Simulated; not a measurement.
Fr58+, 29 electrons, occupied as [Ar] 3d10 4s1.

Calculated with a radial shooting solver on a logarithmic mesh with Libxc functionals: scalar-relativistic Kohn-Sham, LDA (Slater exchange, VWN5 correlation), spin-polarised, spherical densities, finite nucleus; open shells are filled with parallel spins first (spin-orbit coupling, left out, can overturn this in heavy ions); Fermi nuclear charge, rms radius 5.6951 fm.

Energy parts (hartree):
total: -21453.9493
kinetic: 25033.0704
electron-nucleus: -49677.8786
Hartree: 3472.5995
exchange-correlation: -281.7406

Orbitals (lengths in bohr, moments of r in powers of bohr; r(90%) holds 90 % of the orbital's charge):
| orbital | occ. | eigenvalue (hartree) | r(90%) | <r^2> |
|---|---|---|---|---|
| 1s up | 1 | -3848.267 | 0.0273 | 0.0003059 |
| 1s down | 1 | -3848.195 | 0.0273 | 0.0003059 |
| 2s up | 1 | -806.1162 | 0.0968 | 0.004584 |
| 2s down | 1 | -806.0735 | 0.0968 | 0.004584 |
| 2p up | 3 | -701.6401 | 0.0931 | 0.003981 |
| 2p down | 3 | -701.5995 | 0.0931 | 0.003981 |
| 3s up | 1 | -286.5526 | 0.230 | 0.02836 |
| 3s down | 1 | -286.4846 | 0.230 | 0.02834 |
| 3p up | 3 | -256.7748 | 0.237 | 0.02941 |
| 3p down | 3 | -256.7015 | 0.237 | 0.02938 |
| 3d up | 5 | -229.9675 | 0.221 | 0.02397 |
| 3d down | 5 | -229.9038 | 0.221 | 0.02395 |
| 4s up | 1 | -143.0488 | 0.436 | 0.1072 |
| 4s down | 0 | -142.6036 | 0.436 | 0.1071 |

The highest occupied level is 4s up at -3892.6 eV. The density falls to 0.001 e/bohr^3 at r = 0.72 bohr. The spin density at the nucleus is 23237 e/bohr^3 (1s 67, 2s 15, 3s -25, 4s 23181).

Time and hardware: the run behind this needed 0.16 s (wall time) on one thread (processor not recorded).
